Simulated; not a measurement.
`C[O][Ge]([F])([F])[F]`. The species carries charge 0 and has multiplicity 1. The geometry is a stationary point of PBE0-D4/def2-TZVP. It is one conformer, not always the lowest.

```xyz
9

C     1.081    0.921    0.153
O     0.739   -0.457    0.031
Ge   -0.908   -0.936   -0.139
F    -1.868   -0.469    1.191
F    -0.971   -2.625   -0.277
F    -1.648   -0.256   -1.517
H     2.167    0.967    0.238
H     0.637    1.365    1.048
H     0.771    1.490   -0.728
```

(1) What is the dipole moment at PBE/def2-TZVPP? (Estimate.)

(2) And with r2SCAN, B3LYP, ωB97M-V? (Best estimate.)

(3) Give the Mulliken charges with PBE, r2SCAN, B3LYP in def2-TZVPP. (Estimate.)

Results:

(1) The program gave: 2.52 D, with components (1.66, 1.88, 0.27) D in this frame, pointing from negative to positive charge.

(2) The calculation gave: r2SCAN 2.59 D, B3LYP 2.65 D, ωB97M-V 2.61 D.

(3) The program gave:
| atom | PBE | r2SCAN | B3LYP |
| --- | --- | --- | --- |
| C1 | -0.16 | -0.01 | -0.15 |
| O2 | -0.31 | -0.38 | -0.37 |
| Ge3 | 0.99 | 1.14 | 1.15 |
| F4 | -0.30 | -0.33 | -0.34 |
| F5 | -0.28 | -0.32 | -0.32 |
| F6 | -0.30 | -0.33 | -0.34 |
| H7 | 0.11 | 0.07 | 0.12 |
| H8 | 0.12 | 0.08 | 0.12 |
| H9 | 0.12 | 0.08 | 0.12 |

B3LYP here is the variant with VWN-RPA as its local correlation; programs differ in this.

Wall-clock times of runs on this molecule (9 atoms): PBE0-D4/def2-TZVPP single point, 24 s on 2 threads; wB97M-V/def2-TZVPP single point, 34 s on 2 threads; B97M-V/def2-TZVPP single point, 41 s on 2 threads; PBE0-D4/def2-TZVP relaxation, 2.1 min on one NVIDIA H100 GPU, with 2 threads. The processor wasn't recorded. Some GPUs were shared, so the times are rough. The program was a development build.
